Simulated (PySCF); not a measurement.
Isomers of C5H5F3O2, one GFN2-xTB conformer each. Single-point energies are computed at PBE0/pcSseg-1 (PySCF, gas phase, no added dispersion term), electronic only.

Task: Rank them by PBE0/pcSseg-1 energy, lowest first (kJ/mol).
A. `[F:1][C:2]([F:3])([F:4])[O:5]/[CH:6]=[CH:7]/[C@H:8]1[CH2:9][O:10]1` with C2–O5–C6–C7 -1°, C6–C7–C8–C9 -66°
B. `[F:1][C:2]([F:3])([F:4])[O:5][C:6]1=[CH:7][O:8][CH2:9][CH2:10]1` with C2–O5–C6–C7 0°
C. `[O:1]=[CH:2][CH2:3][O:4][CH2:5][C:6]([F:7])=[C:8]([F:9])[F:10]` with O1–C2–C3–O4 5°, C2–C3–O4–C5 -65°, C3–O4–C5–C6 -69°, O4–C5–C6–F7 87°
D. `[CH2:1]=[CH:2][O:3][C:4](=[O:5])[CH2:6][C:7]([F:8])([F:9])[F:10]` with C1–C2–O3–C4 180°, C2–O3–C4–O5 -2°, O3–C4–C6–C7 -80°
E. `[F:1][C:2]([F:3])([F:4])[O:5][C@@H:6]1[CH:7]=[CH:8][CH2:9][O:10]1` with C2–O5–C6–C7 178°, O5–C6–C7–C8 -108°, C7–C8–C9–O10 -7°, C8–C9–O10–C6 14°, O5–C6–O10–C9 99°

Result: D (0.0), E (38.1), B (73.0), A (152.3), C (213.9).

As drawn, the lowest has a C(=O)–O unit, which the highest lacks. GFN2-xTB itself gives, in the same order: 48.4, 13.7, 0.0, 99.1, 213.7. GFN2-xTB puts FC(F)(F)OC1=COCC1 lowest instead; measured from each level's own lowest isomer, the values differ by up to 73.0 kJ/mol (FC(F)(F)OC1=COCC1: 0.0 against 73.0).

Task: Which frontier levels, dipoles and rotational constants go with these structures?

Result: 
```
                 SMILES  HOMO (eV, PBE0/pcSseg-1)  LUMO (eV)  dipole (D)       A, B, C (MHz)
     C=COC(=O)CC(F)(F)F                     -7.83      -0.91        2.39  2556, 778.4, 683.8
 FC(F)(F)O[C@@H]1C=CCO1                     -8.23      -0.56        4.29  3062, 880.8, 823.0
      FC(F)(F)OC1=COCC1                     -6.39       0.49        2.69  3314, 802.8, 733.6
FC(F)(F)O/C=C/[C@H]1CO1                     -7.53      -0.28        2.43  3850, 613.0, 604.5
       O=CCOCC(F)=C(F)F                     -7.51      -0.98        1.73  2890, 667.6, 607.2
```

Timing: 5 timed runs behind this (PBE0/pcSseg-1 NMR shielding; inputs of 15 atoms) needed 17 to 59 s of wall time each (median 31 s), on one thread of various AMD EPYC, Arm Neoverse and Intel Xeon processors (where recorded). Some hosts were shared with other jobs.
